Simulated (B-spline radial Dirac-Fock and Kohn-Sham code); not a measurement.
## X-ray scattering factor of No⁺

System: nobelium as No⁺, configuration 1s2 2s2 2p6 3s2 3p6 3d10 4s2 4p6 4d10 4f14 5s2 5p6 5d10 5f14 6s2 6p6 7p1 (not the ground configuration).

Method: configuration-average Dirac-Fock orbitals. Computed with a radial atomic solver. f₀ is the Fourier transform of the spherical electron density, S the Waller-Hartree incoherent function, and s = sin θ/λ. The electron scattering factor follows from the Mott-Bethe formula f_e = 0.023934 Å⁻¹·(Z − f₀)/s².

| s (Å⁻¹) | f₀ | S | f_e (Å) |
| --- | --- | --- | --- |
| 0 | 101.000 | 0.000 | – |
| 0.05 | 99.666 | 1.693 | 22.341 |
| 0.1 | 96.533 | 4.695 | 13.085 |
| 0.15 | 92.523 | 8.027 | 10.081 |
| 0.2 | 87.906 | 11.308 | 8.433 |
| 0.25 | 82.982 | 14.288 | 7.283 |
| 0.3 | 78.086 | 17.026 | 6.360 |
| 0.35 | 73.449 | 19.626 | 5.578 |
| 0.4 | 69.180 | 22.127 | 4.909 |
| 0.45 | 65.308 | 24.528 | 4.337 |
| 0.5 | 61.815 | 26.822 | 3.847 |
| 0.6 | 55.815 | 31.122 | 3.071 |
| 0.7 | 50.867 | 35.091 | 2.498 |
| 0.8 | 46.717 | 38.746 | 2.067 |
| 0.9 | 43.182 | 42.109 | 1.738 |
| 1 | 40.124 | 45.229 | 1.481 |
| 1.1 | 37.434 | 48.145 | 1.277 |
| 1.2 | 35.023 | 50.862 | 1.113 |
| 1.4 | 30.789 | 55.622 | 0.870 |
| 1.6 | 27.105 | 59.469 | 0.700 |
| 1.8 | 23.883 | 62.613 | 0.577 |
| 2 | 21.135 | 65.319 | 0.484 |
| 2.5 | 16.344 | 71.124 | 0.328 |
| 3 | 13.743 | 76.050 | 0.235 |
| 3.5 | 12.050 | 80.067 | 0.176 |
| 4 | 10.561 | 83.182 | 0.137 |
| 5 | 7.891 | 87.509 | 0.090 |
| 6 | 6.107 | 90.452 | 0.064 |

f₀ starts at the number of electrons, 101, and has fallen to half at s ≈ 0.71 Å⁻¹. The sum of ⟨r²⟩ over the electrons is 78.62 bohr². For an ion f_e diverges as s goes to zero, because of the net charge.
